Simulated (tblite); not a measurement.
Species: 3-cyanobenzaldehyde, C8H5NO.
Bonds: N1–C2 (triple), C2–C3, C3–C4 (aromatic), C4–C5 (aromatic), C5–C6 (aromatic), C6–C7 (aromatic), C7–C8, C8–O9 (double), C7–C10 (aromatic), C3–C10 (aromatic). Hydrogens: H11 on C4; H12 on C5; H13 on C6; H14 on C8; H15 on C10.

Computed with GFN2-xTB (tblite), gas phase: L-BFGS steps from a force-field or distance-geometry start until the largest atomic force falls under 0.01 eV/Å.

Step 7: E = -723.5172 eV
```
atom  x, y, z in Å  |  force x, y, z in eV/Å
N1      3.7688   -1.1272    0.0092    0.020  -0.005   0.001
C2      2.7100   -0.6905    0.0113   -0.053   0.023  -0.006
C3      1.4037   -0.1413    0.0136   -0.030   0.029   0.022
C4      1.2269    1.2423    0.0780    0.010   0.053  -0.019
C5     -0.0476    1.7792    0.0816   -0.013   0.035   0.023
C6     -1.1556    0.9542    0.0258   -0.027  -0.058  -0.011
C7     -0.9900   -0.4287   -0.0384   -0.009  -0.041  -0.008
C8     -2.1528   -1.3315   -0.1037   -0.021   0.072   0.026
O9     -2.0887   -2.5298   -0.1563    0.014  -0.126  -0.012
C10     0.2922   -0.9734   -0.0426   -0.037  -0.051  -0.003
H11     2.0866    1.8912    0.1215    0.083   0.019   0.005
H12    -0.1787    2.8485    0.1329    0.022   0.041  -0.002
H13    -2.1501    1.3755    0.0317   -0.007  -0.007  -0.005
H14    -3.1333   -0.8147   -0.0982    0.044   0.063  -0.002
H15     0.4042   -2.0458   -0.0885    0.004  -0.046  -0.010
```

Step 8: E = -723.5180 eV
```
atom  x, y, z in Å  |  force x, y, z in eV/Å
N1      3.7664   -1.1262    0.0090   -0.011   0.007   0.003
C2      2.7075   -0.6892    0.0116    0.008  -0.003  -0.008
C3      1.4019   -0.1400    0.0138   -0.024   0.007   0.018
C4      1.2273    1.2436    0.0780    0.005   0.046  -0.017
C5     -0.0475    1.7795    0.0817   -0.027   0.014   0.020
C6     -1.1550    0.9526    0.0259   -0.006  -0.008  -0.009
C7     -0.9900   -0.4299   -0.0382   -0.016  -0.034  -0.008
C8     -2.1522   -1.3320   -0.1033   -0.017  -0.040   0.016
O9     -2.0896   -2.5318   -0.1565    0.009  -0.006  -0.005
C10     0.2915   -0.9739   -0.0429    0.002  -0.032   0.004
H11     2.0885    1.8911    0.1215    0.065   0.014   0.005
H12    -0.1775    2.8487    0.1329    0.006   0.045  -0.002
H13    -2.1490    1.3743    0.0314   -0.021  -0.004  -0.003
H14    -3.1304   -0.8129   -0.0981    0.013   0.056  -0.001
H15     0.4037   -2.0457   -0.0886    0.013  -0.062  -0.011
```

Step 9: E = -723.5185 eV
```
atom  x, y, z in Å  |  force x, y, z in eV/Å
N1      3.7649   -1.1255    0.0090   -0.031   0.016   0.002
C2      2.7058   -0.6884    0.0117    0.033  -0.013  -0.006
C3      1.4002   -0.1392    0.0143    0.001   0.011   0.010
C4      1.2276    1.2454    0.0776   -0.001   0.009  -0.008
C5     -0.0481    1.7799    0.0823   -0.007   0.020   0.011
C6     -1.1548    0.9515    0.0258   -0.005   0.006  -0.006
C7     -0.9904   -0.4315   -0.0383   -0.005  -0.004  -0.004
C8     -2.1522   -1.3329   -0.1027   -0.007  -0.095   0.001
O9     -2.0899   -2.5336   -0.1568   -0.006   0.066   0.002
C10     0.2911   -0.9749   -0.0431    0.014  -0.026   0.007
H11     2.0911    1.8913    0.1216    0.031   0.001   0.002
H12    -0.1765    2.8499    0.1329   -0.009   0.026  -0.002
H13    -2.1487    1.3735    0.0311   -0.019  -0.007  -0.003
H14    -3.1281   -0.8105   -0.0981   -0.007   0.037   0.002
H15     0.4036   -2.0470   -0.0890    0.018  -0.047  -0.010
```

Q: Estimate the geometry and energy of step 10. (The exact step hangs on the optimiser's Hessian estimate; all steps are aligned on step 9, rigid shifts and turns removed.)

A: E = -723.5188 eV, largest force 0.050 eV/Å
```
atom  x, y, z in Å  |  force x, y, z in eV/Å
N1      3.7642   -1.1251    0.0090   -0.022   0.011   0.001
C2      2.7051   -0.6880    0.0115    0.021  -0.005  -0.003
C3      1.3995   -0.1385    0.0148   -0.001  -0.009   0.001
C4      1.2278    1.2465    0.0772   -0.001   0.003   0.002
C5     -0.0484    1.7807    0.0828   -0.007   0.000   0.001
C6     -1.1550    0.9508    0.0255    0.015   0.026   0.000
C7     -0.9905   -0.4324   -0.0385    0.006  -0.002   0.000
C8     -2.1525   -1.3340   -0.1024    0.000  -0.050  -0.006
O9     -2.0901   -2.5342   -0.1569   -0.016   0.047   0.003
C10     0.2909   -0.9760   -0.0430    0.025  -0.003   0.008
H11     2.0931    1.8914    0.1217    0.001  -0.013  -0.001
H12    -0.1763    2.8510    0.1328   -0.016   0.015  -0.001
H13    -2.1491    1.3730    0.0309   -0.014  -0.012  -0.003
H14    -3.1272   -0.8086   -0.0981   -0.010   0.017   0.003
H15     0.4039   -2.0486   -0.0893    0.018  -0.026  -0.007
```

The energy changes by -0.0002 eV. The first-order estimate −F·Δx gives -0.0004 eV and the mean of the old and new forces, exact on a quadratic surface, -0.0003 eV. The step makes an angle of 57° with the force vector and moves no atom by more than 0.002 Å.
